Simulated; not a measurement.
Level of theory: frozen-core CCSD(T)/cc-pVTZ // CAM-B3LYP-D3(BJ)/def2-TZVP. The geometry is that of the parent before the electron was removed.

Input:
```yaml
crystal:
  periodic: [false, false, false]
  atoms:
    - { symbol: C, position_ang: [-1.00457, -0.216542, -0.020389] }
    - { symbol: B, position_ang: [0.327685, 0.532794, 0.189513] }
    - { symbol: C, position_ang: [1.658441, -0.077663, -0.274423] }
    - { symbol: N, position_ang: [2.651282, -0.534445, -0.624715] }
    - { symbol: H, position_ang: [-1.862374, 0.448162, -0.116082] }
    - { symbol: H, position_ang: [-1.164446, -0.776924, 0.914154] }
    - { symbol: H, position_ang: [-0.997681, -0.949902, -0.82483] }
    - { symbol: H, position_ang: [0.391661, 1.57452, 0.756771] }
basis:
  gaussian: { orbitals: cc-pVTZ }
correlation:
  method: ccsd_t
total_charge: 1
magnetization:
  spin_polarized: true
  initial_magnetization: 1
```

Output:

```
WARN dft: RAYON_NUM_THREADS=2 ignored (pool sized by the plan → 2); use --threads N
Functional definition: HF
1007 factors; integrals over basis functions are off by at most 9.4e-4 eV
mean field evaluation 1: about -4261.6659 eV, gradient 3.1e1 eV
mean field evaluation 2: about -4261.6687 eV, gradient 3.1e1 eV
mean field evaluation 4: about -4266.7169 eV, gradient 5.7e0 eV
mean field evaluation 8: about -4267.5626 eV, gradient 2.0e0 eV
mean field evaluation 16: about -4268.0484 eV, gradient 3.5e-1 eV
mean field evaluation 32: about -4267.5200 eV, gradient 1.9e0 eV
mean field evaluation 64: about -4268.0462 eV, gradient 4.5e-1 eV
mean field evaluation 96: about -4267.7193 eV, gradient 2.0e0 eV
mean field evaluation 128: about -4265.6552 eV, gradient 1.5e0 eV
mean field evaluation 160: about -4266.9369 eV, gradient 1.4e0 eV
mean field evaluation 192: about -4262.9576 eV, gradient 3.1e-1 eV
mean field evaluation 224: about -4267.6245 eV, gradient 8.9e-2 eV
mean field evaluation 256: about -4267.9323 eV, gradient 1.1e0 eV
mean field evaluation 288: about -4265.8003 eV, gradient 7.0e0 eV
mean field evaluation 320: about -4263.5531 eV, gradient 1.3e-1 eV
mean field -4268.05599799 eV, -156.8481649339 hartree, gradient 2.4e-6 eV, S^2 0.772331; 14 other end points of the search recorded, 0 dependent functions left out
determinant -4268.05599799 eV, -156.8481649339 hartree, with singles and doubles -4284.15650992 eV, -157.4398478339 hartree
determinant -4267.62097905 eV, -156.8321782828 hartree, with singles and doubles -4283.49771280 eV, -157.4156374863 hartree
determinant -4267.35088315 eV, -156.8222524416 hartree, with singles and doubles -4283.46548353 eV, -157.4144530826 hartree
determinant -4267.33504910 eV, -156.8216705507 hartree, with singles and doubles -4283.53689363 eV, -157.4170773552 hartree
4 core orbitals not correlated
reference -4268.05599799 eV, -156.8481649339 hartree; 10, 9 occupied and 162, 163 virtual orbitals, 1007 factors
second order -14.59315701 eV of doubles, -0.00000000 eV of singles
cycle   1  -15.85928964 eV  change    -1.3e0 eV  update   3.1e-2
cycle   2  -15.90507536 eV  change   -4.6e-2 eV  update   1.6e-2
cycle   3  -15.91341445 eV  change   -8.3e-3 eV  update   1.3e-2
cycle   4  -15.93589097 eV  change   -2.2e-2 eV  update   1.0e-2
cycle   5  -15.96103729 eV  change   -2.5e-2 eV  update   6.0e-3
cycle   6  -15.96399732 eV  change   -3.0e-3 eV  update   2.1e-3
cycle   7  -15.96650856 eV  change   -2.5e-3 eV  update   9.0e-4
cycle   8  -15.96725805 eV  change   -7.5e-4 eV  update   5.8e-4
cycle   9  -15.96726643 eV  change   -8.4e-6 eV  update   3.6e-4
cycle  10  -15.96708819 eV  change    1.8e-4 eV  update   2.6e-4
cycle  11  -15.96718120 eV  change   -9.3e-5 eV  update   1.8e-4
cycle  12  -15.96707772 eV  change    1.0e-4 eV  update   1.3e-4
cycle  13  -15.96707372 eV  change    4.0e-6 eV  update   9.5e-5
cycle  14  -15.96705752 eV  change    1.6e-5 eV  update   7.6e-5
cycle  15  -15.96702758 eV  change    3.0e-5 eV  update   6.5e-5
cycle  16  -15.96707369 eV  change   -4.6e-5 eV  update   5.2e-5
cycle  17  -15.96710656 eV  change   -3.3e-5 eV  update   4.0e-5
cycle  18  -15.96714318 eV  change   -3.7e-5 eV  update   3.2e-5
cycle  19  -15.96714098 eV  change    2.2e-6 eV  update   2.2e-5
cycle  20  -15.96712786 eV  change    1.3e-5 eV  update   1.5e-5
cycle  21  -15.96711034 eV  change    1.8e-5 eV  update   1.2e-5
cycle  22  -15.96710381 eV  change    6.5e-6 eV  update   9.7e-6
perturbative correction -0.75144802 eV, -0.0276152055 hartree
Total energy: -4284.77454983 eV, -157.4625603816 hartree
```

Cost: around 3 core-minutes (rough).
